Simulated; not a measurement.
`CBC(C)N` and `CBC(C)F` differ in one atom or group.

PBE0-D4/def2-TZVP geometries, multiplicity 1. Each molecule was computed in one conformer, which needn't be the lowest.

| property | `CBC(C)N` |
| --- | --- |
| HOMO energy (ωB97M-V/def2-TZVPP) / eV | -9.14 |
| HOMO–LUMO gap (B3LYP/def2-TZVPP) / eV | 5.55 |
| size of the dipole moment (ωB97M-V/def2-TZVPP) / D | 1.25 |
| HOMO energy (PBE0/def2-TZVPP) / eV | -6.73 |
| HOMO–LUMO gap (PBE/def2-TZVPP) / eV | 3.56 |
| LUMO energy (PBE0/def2-TZVPP) / eV | -0.72 |

Task: Give the same properties after the change, and the shifts. (Estimate.)

Result: The calculation gave: 
| property | `CBC(C)F` | shift |
| --- | --- | --- |
| HOMO energy (ωB97M-V/def2-TZVPP) / eV | -10.68 | -1.54 |
| HOMO–LUMO gap (B3LYP/def2-TZVPP) / eV | 6.87 | 1.32 |
| size of the dipole moment (ωB97M-V/def2-TZVPP) / D | 1.41 | 0.16 |
| HOMO energy (PBE0/def2-TZVPP) / eV | -8.32 | -1.59 |
| HOMO–LUMO gap (PBE/def2-TZVPP) / eV | 4.76 | 1.20 |
| LUMO energy (PBE0/def2-TZVPP) / eV | -1.02 | -0.30 |

With PBE0 the HOMO falls by 1.59 eV and the LUMO falls by 0.30 eV, so the gap widens by about 1.29 eV. PBE moves the HOMO by -1.50 eV and ωB97M-V by -1.54 eV. Dipoles are sizes alone; their direction can turn.

B3LYP here is the variant with VWN-RPA as its local correlation; programs differ in this.

Positive LUMOs are unbound, so they and the gaps depend on the basis.

Wall times of runs on species here (13 to 15 atoms): PBE0-D4/def2-TZVPP single point (2 runs), 2.2 to 3.4 s each; wB97M-V/def2-TZVPP single point (2 runs), 9 to 14 s each; PBE0-D4/def2-TZVP relaxation (2 runs), 16 to 53 s each. They ran on 4 threads of Arm Neoverse V1 or Arm Neoverse V2. The hosts were shared, and the program was a development build.
